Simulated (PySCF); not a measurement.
A GIAO shielding run with PySCF 2.14 (density fitting, non-relativistic, gas phase) on SMILES CCO[C@@H]1O[Si@@H](F)O[SiH2]1, C$_{3}$H$_{9}$FO$_{3}$Si$_{2}$:

```
$ OMP_NUM_THREADS=1 python probes_run.py task.json out

{"job": {"kind": "nmr", "xc": "PBE0", "basis": "pcSseg-1"}, "charge": 0, "multiplicity": 1}
C      2.851185     0.156121    -0.529536
C      1.644314    -0.655873    -0.093591
O      0.641959     0.236950     0.380027
C     -0.539559    -0.370425     0.780301
O     -1.181882    -1.014732    -0.314754
Si    -2.321311    -0.167530    -1.082822
F     -3.609654    -1.097429    -1.215106
O     -2.639947     1.028130    -0.014155
Si    -1.687180     1.091841     1.309229
H      2.575280     0.825658    -1.339057
H      3.640423    -0.509055    -0.869004
H      3.216819     0.751129     0.302681
H      1.245017    -1.239921    -0.931606
H      1.913639    -1.350872     0.716071
H     -0.338204    -1.171282     1.507896
H     -1.968162     0.389940    -2.359970
H     -0.946385     2.337246     1.272150
H     -2.505111     0.766422     2.469588
```

Hardware: 1 thread of an Arm Neoverse N1, shared host. The job also computes population analyses, field gradients, ring-centre shieldings.

Problem. How large is the calculation?

Solution. 88 electrons, 212 basis functions and 1149 auxiliary functions.

Problem. How long does it take, and how much memory does it need?

Solution. 92 s of wall time, with 14 SCF cycles and 4 response iterations; peak memory 0.95 GiB. Times on a shared host scatter by some tens of per cent.
